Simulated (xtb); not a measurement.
In(OH)(OMe)(NH2) (CH6InNO2), SMILES [O](C)[In]([OH])[NH2]. All values are semi-empirical tight-binding results from xtb (GFN2-xTB unless named), good for trends rather than for accurate numbers. The structure is a stationary point at GFN2-xTB. The structure was generated by enumeration; whether it is a known compound was not checked. One conformer was computed; it need not be the lowest.

For metal compounds this method's bond lengths and energies can be far off.

Computed properties:
| Quantity | Result |
|---|---|
| orbital gap | 2.68 eV |
| zero-point energy | 46.5 kcal/mol |
| G − E(el) at 298.15 K (modified RRHO) | 24.0 kcal/mol |
